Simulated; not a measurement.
The numbers below are computed, except where a source is named.
Species: the scandium ion Sc11+. Configuration: [Ne] (the NIST ground configuration).

Code: a radial shooting solver on a logarithmic mesh with Libxc functionals. Model: scalar-relativistic Kohn-Sham, BLYP, spin-polarised, spherical densities, point nucleus.

Energy parts (eV):
part                      energy
total                 -19524.984
kinetic                19687.995
electron-nucleus      -43364.729
Hartree                 5023.926
exchange-correlation    -872.177

Orbitals (lengths in bohr, moments of r in powers of bohr; <r^-3> diverges for s and p1/2; r(90%) holds 90 % of the orbital's charge):
| orbital | occ. | eigenvalue (eV) | <r^2> | <r^-3> | r(90%) |
|---|---|---|---|---|---|
| 1s | 2 | -4681.229 | 0.007163 | - | 0.130 |
| 2s | 2 | -736.2510 | 0.1352 | - | 0.525 |
| 2p | 6 | -652.9736 | 0.1116 | 231.9 | 0.494 |

The highest occupied level is 2p at -652.97 eV. For comparison, the ionisation energy in NIST's Atomic Spectra Database is 687.4 eV (measured). In exact Kohn-Sham theory the highest level is minus the ionisation energy, but local and semilocal functionals leave it too shallow, through self-interaction and a potential that decays too fast; potentials with the right tail come closer.

Time and hardware: the run behind this took 0.11 s on one thread (processor not recorded).
